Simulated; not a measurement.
Total energies of Co(GeMe3)(CO)4 (C₇H₉CoGeO₄) from the program at r2SCAN-D4/def2-TZVP, gas phase (1 Eh = 27.2114 eV = 2625.5 kJ/mol). The reference geometry is relaxed at r2SCAN-D4/def2-SVP.

Cartesian coordinates in Å:
```
Co -0.9243 -0.2007 -1.4630
Ge 0.3798 0.0827 0.6014
C 2.0035 1.1045 0.2054
C -0.7009 1.0463 1.9209
C 0.8656 -1.6792 1.3067
H 2.5897 1.2221 1.1317
H 1.7552 2.1046 -0.1793
H 2.6254 0.5829 -0.5368
H -0.9882 2.0391 1.5445
H -1.6125 0.4834 2.1696
H -0.1101 1.1795 2.8422
H -0.0317 -2.2735 1.5336
H 1.4863 -2.2335 0.5875
H 1.4421 -1.5478 2.2372
C -1.8684 -0.4037 -2.9547
O -2.4783 -0.5346 -3.9178
C 0.5575 -1.0240 -1.9728
O 1.5195 -1.5616 -2.3098
C -0.9061 1.5682 -1.4010
O -0.8967 2.7201 -1.3664
C -2.0014 -1.0574 -0.3497
O -2.7059 -1.6172 0.3703
```

```
                 state                       geometry  energy (Eh)
      charge 0 singlet                      reference  -4032.93376
      charge 1 doublet                      reference  -4032.61439
     charge -1 doublet                      reference  -4032.93103
      charge 0 triplet  relaxed at r2SCAN-D4/def2-SVP  -4032.85213
free Co atom (quartet)                              –  -1382.70371
free Ge atom (triplet)                              –  -2076.90335
 free C atom (triplet)                              –    -37.83292
 free H atom (doublet)                              –     -0.49993
 free O atom (triplet)                              –    -75.05861
```

Single mean-field runs in def2-TZVP are fitted with def2-universal-jkfit.

Problem. Work out the vertical ionisation energy to the doublet.

Solution. E(charge 1 doublet) − E(charge 0 singlet) = -4032.61439 − (-4032.93376) = 0.31937 Eh = 8.69 eV. For comparison, −ε of the highest occupied level is 6.44 eV at this level, 2.25 eV less.

Problem. Work out the vertical electron affinity, to the doublet.

Solution. E(charge 0 singlet) − E(charge -1 doublet) = -4032.93376 − (-4032.93103) = -0.00273 Eh = -0.07 eV; so near zero that its sign isn't settled. The basis lacks diffuse functions, which makes affinities too small.

Problem. Give the fundamental gap IE − EA, the Mulliken electronegativity (IE + EA)/2 and the hardness (IE − EA)/2.

Solution. From the values in Eh: IE − EA = 0.31937 − (-0.00273) = 0.32210 Eh = 8.76 eV; (IE + EA)/2 = 4.31 eV; (IE − EA)/2 = 4.38 eV. The HOMO–LUMO gap of the same run is 4.39 eV, 4.37 eV smaller than the fundamental gap.

Problem. Which of the charge 0 states is lowest, and how far above it are the others?

Solution. The singlet. triplet: -4032.85213 − (-4032.93376) = 0.08163 Eh = 214.3 kJ/mol.

Problem. What is the binding energy per atom against free atoms?

Solution. Atoms: 1 × (-1382.70371) + 1 × (-2076.90335) + 7 × (-37.83292) + 9 × (-0.49993) + 4 × (-75.05861) = -4029.17131 Eh. Binding: -4029.17131 − (-4032.93376) = 3.76245 Eh = 102.38 eV, or 4.65 eV for each of 22 atoms (no zero-point energy, no counterpoise term).

The restricted singlet is unstable towards broken spin symmetry in Hartree–Fock (as tested in another run); at r2SCAN-D4/def2-TZVP this wasn't settled. At r2SCAN-D4/def2-TZVP the highest occupied level of the charge -1 doublet lies above zero (up to 2.24 eV). Energy differences put its binding near zero (-0.07 eV; vertical, to the charge 0 singlet, at r2SCAN-D4/def2-TZVP), which leaves it undecided.

Timing: 4 timed runs behind this (r2SCAN-D4/def2-TZVP single point; inputs of 22 atoms) took 3.1 to 10 s of wall time each, on one NVIDIA H100 GPU, with 2 threads of AMD EPYC 7R13. Launch command: `dft run in.yaml --threads 2 --pin off --events-out ev --progress --plain --max-ram 22528MiB --backend cuda --devices 0, --max-vram 18GiB`. The hosts and some GPUs were shared, and the program was a development build.
